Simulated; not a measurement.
Reactions of C3H8Te (`CC(C)[TeH]`).

Program: an electronic-structure code. Geometries: PBE0-D4/def2-TZVP. ΔE: electronic, gas phase. CCSD(T)/CBS adds triple-zeta CCSD(T) − MP2 to the extrapolated MP2 energy (def2 sets, frozen cores). This one scheme is used for every species, atoms too. Open shells (•) are unrestricted, without spin–orbit coupling. Spin–orbit coupling would lower the free atoms: a little for C; strongly for Te. Elements past krypton have def2 core potentials. Bonds to Ge, Se, Te are less sure, by a few kJ/mol each and by 10 to 20 or more in all where they break to atoms, as the def2 sets lack core-valence functions. Scalar relativity is left out up to krypton. One conformer a species, not always the lowest.

```
                                                                reaction  HF/CBS(def2) (kJ/mol)
`CC(C)[TeH]` + `[CH3][GeH2][CH3]` → `[CH3][GeH]([CH3])[CH3]` + `CC[TeH]`                    -28
                       `CC(C)[TeH]` + `F[SiH3]` → `F[SiH2][TeH]` + `CCC`                   -102
               `CC(C)[TeH]` + `[OH][Ge][OH]` → `CC(C)[O][Ge][OH]` + H₂Te                     18
                                            `CC(C)[TeH]` → H₂Te + `C=CC`                     62
                `CC(C)[TeH]` + `FB(Cl)[SeH]` → `C[Se]B(F)Cl` + `CC[TeH]`                      1
                                        `CC(C)[TeH]` → 3 C• + 8 H• + Te•                   3196
                             `CC(C)[TeH]` + `C#CF` → `FC#C[TeH]` + `CCC`                    -20
                                     `CC(C)[TeH]` + H₂ → `CC[TeH]` + CH₄                    -88
```

**Question.** Give the CCSD(T)/CBS values in the same order. (Best estimate.)

**Answer.** Computed: -25, -89, 36, 110, 5, 4321, -1, -60 kJ/mol.

Largest T1 diagnostic: 0.015, for `[OH][Ge][OH]`.

Wall times of runs on species here (2 to 14 atoms): PBE0-D4/def2-TZVP relaxation (17 runs), 0.15 to 28 s each on 2 to 4 threads, plus one NVIDIA H100 GPU for one of the runs; PBE0-D4/def2-TZVP vibrational analysis (16 runs), 0.15 s to 4.2 min each on 2 to 4 threads. They ran on various AMD EPYC, Arm Neoverse and Intel Xeon processors (where recorded). Some hosts and some GPUs were shared with other jobs. The program was a development build.
